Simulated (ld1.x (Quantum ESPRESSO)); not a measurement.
# PBE TM dataset for Ta, scalar-relativistic all-electron reference.

ld1.x (Quantum ESPRESSO) 7.5 input, shortened:

```
&input
   title='Ta', zed=73., rel=1, dft='PBE', iswitch=3,
   config='[Xe] 4f14 5d3.5 6s1.5 6p0'
 /
 &inputp
   pseudotype=2, tm=.true., lloc=-1, rcloc=1.16,
   nlcc=.true., new_core_ps=.true., rcore=1.25
 /
3
6S  1  0   1.50   0.00  2.70  2.70  0.0
6P  2  1   0.00   0.00  3.05  3.05  0.0
5D  3  2   3.50   0.00  2.55  2.55  0.0
 &test
   configts(1)='5d3.5 6s1.5 6p0'
 /
```

What the tests gave:

| Property | Result |
| --- | --- |
| Cutoffs needed | 25 Ry and 30 Ry (the cutoffs (Ry, on a coarse ladder) from which the occupation-weighted sum of valence levels, in a spherical-Bessel basis at the reference potential, stays within 10 and 1 mRy of its value at 400 Ry) |
| Ghost test | ghost states, extra bound levels that the all-electron valence spectrum of the same l lacks: s at -266.5 eV, p at -121.9 eV, s at -4.8 eV; a true bound ghost makes a file unfit for plane-wave use (spherical-Bessel basis up to 400 Ry, 20 bohr box) |
| Configuration tests | 5 of 7 tests not solved or not reliable; not counted: 5d3 6s2 6p0 (solver errors, printed error -120 eV); 5d3 6s1.5 6p0 (solver errors, printed error -114 eV); 5d2 6s2 6p0 (solver errors, printed error -67.1 eV); 2 more |

Generation and tests took about 2.6 s on one core of a shared server CPU.
